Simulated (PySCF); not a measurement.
A PySCF script (with the pyscf-properties extension) for the NMR shieldings of `B[C@@H]1C=C[C@@H]1[GeH2][C]#C`, C₆H₉BGe, on a GFN2-xTB geometry:

```python
import basis_set_exchange as bse
import numpy as np
from pyscf import gto, dft
from pyscf.prop import nmr

atoms = """
B     0.071562   -1.283412    1.259843
C    -1.147025   -0.551858    0.601110
C    -1.571683   -0.855176   -0.809413
C    -1.450247    0.401006   -1.226110
C    -0.997389    0.926466    0.105454
Ge    0.851680    1.625754    0.091361
C     2.003818    0.191819   -0.377002
C     2.695431   -0.741856   -0.688800
H     0.342537   -2.377955    0.954160
H     0.636968   -0.766294    2.144772
H    -1.985648   -0.643696    1.304579
H    -1.852704   -1.780847   -1.279261
H    -1.593608    0.899716   -2.169719
H    -1.684974    1.634147    0.574661
H     1.317493    2.182904    1.410052
H     1.042044    2.701215   -0.946801
H     3.314748   -1.549901   -0.958795
"""
names = dict.fromkeys(["B", "C", "Ge", "H"], "pcSseg-1")
basis = {el: gto.basis.parse(bse.get_basis(n, elements=[el], fmt="nwchem")) for el, n in names.items()}
mol = gto.M(atom=atoms, basis=basis, charge=0, verbose=0)
mf = dft.RKS(mol, xc="PBE0")
mf.grids.level = 2
mf.grids.alignment = dft.numint.BLKSIZE   # the property module wants whole blocks of grid points
mf.conv_tol = 1e-9
mf.kernel()

calc = nmr.RKS(mf)   # GIAO
C = mf.mo_coeff
Co = C[:, mf.mo_occ > 0]
resp = mf.gen_response(singlet=True, hermi=2)
def vind(x):   # induced exchange potential for any number of trial vectors
    d = np.einsum("pi,xij,qj->xpq", C, 2 * x.reshape(-1, C.shape[1], Co.shape[1]), Co, optimize=True)
    return np.einsum("xpq,pi,qj->xij", resp(d - d.transpose(0, 2, 1)), C, Co, optimize=True).ravel()
mo1, _ = nmr.rhf.solve_mo1(calc, with_cphf=vind)
sigma = calc.kernel(mo1)
for i, s in enumerate(sigma):   # ppm
    print("%2d %-2s %9.2f" % (i, mol.atom_pure_symbol(i), np.trace(s) / 3))
```

Task: Give the expected output.

Result: 
```
 0 B      24.47
 1 C     133.85
 2 C      37.61
 3 C      45.87
 4 C     142.34
 5 Ge   1519.89
 6 C     102.25
 7 C      79.35
 8 H      24.27
 9 H      24.34
10 H      28.54
11 H      25.04
12 H      25.59
13 H      28.24
14 H      27.23
15 H      27.46
16 H      29.99
```

These numbers come from an equivalent density-fitted implementation of the same equations, which agrees with the script to about 0.01 ppm for H and up to a few tenths of a ppm for heavy atoms, so last digits may differ.

Relativistic effects, spin–orbit coupling among them, are left out; they matter for Ge and for the light atoms bonded to it.

Size and cost of the density-fitted run: 205 basis functions, 43 s wall time on 1 thread of an Arm Neoverse V1, shared host; peak memory 0.94 GiB.
